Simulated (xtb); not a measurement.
xtb input:

```bash
xtb mol.xyz --gfn 2 --sp --chrg 1 --uhf 1
```
mol.xyz:
```
3

Pb    -0.00119146     0.00638157     0.63746618
Cl     0.89090641     1.01631851    -1.54608692
Cl    -0.88515935    -1.04710020    -1.52874995
```

Problem. Which total energy does the run end on?

Solution. -10.97721 Eh (GFN2-xTB).
